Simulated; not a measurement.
The numbers below are computed, except where a source is named.
The lawrencium ion Lr53+, 50 electrons, occupied as [Kr] 4d10 4f4.

Level of theory: scalar-relativistic Kohn-Sham, r2SCAN, spin-polarised, spherical densities, finite nucleus; open shells are filled with parallel spins first (spin-orbit coupling, left out, can overturn this in heavy ions); meta-GGA in the generalised Kohn-Sham scheme; Fermi nuclear charge, rms radius 5.95 fm (estimated from 0.836 A^(1/3) + 0.57 fm) (a radial shooting solver on a logarithmic mesh with Libxc functionals).

Energy parts (eV):
total: -967394.18
kinetic: 1214703.56
electron-nucleus: -2377620.92
Hartree: 208391.48
exchange-correlation: -12868.30

Orbitals (lengths in bohr, moments of r in powers of bohr; <r^-3> diverges for s and p1/2; r(90%) holds 90 % of the orbital's charge):
\begin{tabular}{lrrrrr}
orbital & occ. & eigenvalue (eV) & <1/r> & <r^-3> & r(90%) \\ \hline
1s up & 1 & -156509.5 & 153.0 & - & 0.0215 \\
1s down & 1 & -156509.5 & 153.0 & - & 0.0215 \\
2s up & 1 & -32748.79 & 36.17 & - & 0.0753 \\
2s down & 1 & -32748.63 & 36.18 & - & 0.0753 \\
2p up & 3 & -26474.58 & 28.00 & 78200 & 0.0761 \\
2p down & 3 & -26474.32 & 28.00 & 78200 & 0.0760 \\
3s up & 1 & -10450.26 & 13.22 & - & 0.182 \\
3s down & 1 & -10439.61 & 13.24 & - & 0.181 \\
3p up & 3 & -8738.616 & 10.99 & 20180 & 0.195 \\
3p down & 3 & -8726.714 & 11.00 & 20230 & 0.194 \\
3d up & 5 & -7520.986 & 10.02 & 1984 & 0.184 \\
3d down & 5 & -7511.712 & 10.03 & 1990 & 0.183 \\
4s up & 1 & -4490.882 & 6.079 & - & 0.362 \\
4s down & 1 & -4476.357 & 6.064 & - & 0.362 \\
4p up & 3 & -3894.413 & 5.251 & 6424 & 0.392 \\
4p down & 3 & -3881.631 & 5.237 & 6386 & 0.393 \\
4d up & 5 & -3413.624 & 4.811 & 618.1 & 0.403 \\
4d down & 5 & -3400.445 & 4.798 & 614.0 & 0.403 \\
4f up & 4 & -2987.605 & 4.516 & 152.9 & 0.379 \\
4f down & 0 & -2970.867 & 4.508 & 152.4 & 0.380 \\
\end{tabular}

The highest occupied level is 4f up at -2987.6 eV. The density falls to 0.001 e/bohr^3 at r = 0.82 bohr.

Timing: the run behind this needed 0.17 s of wall time on one thread (processor not recorded).
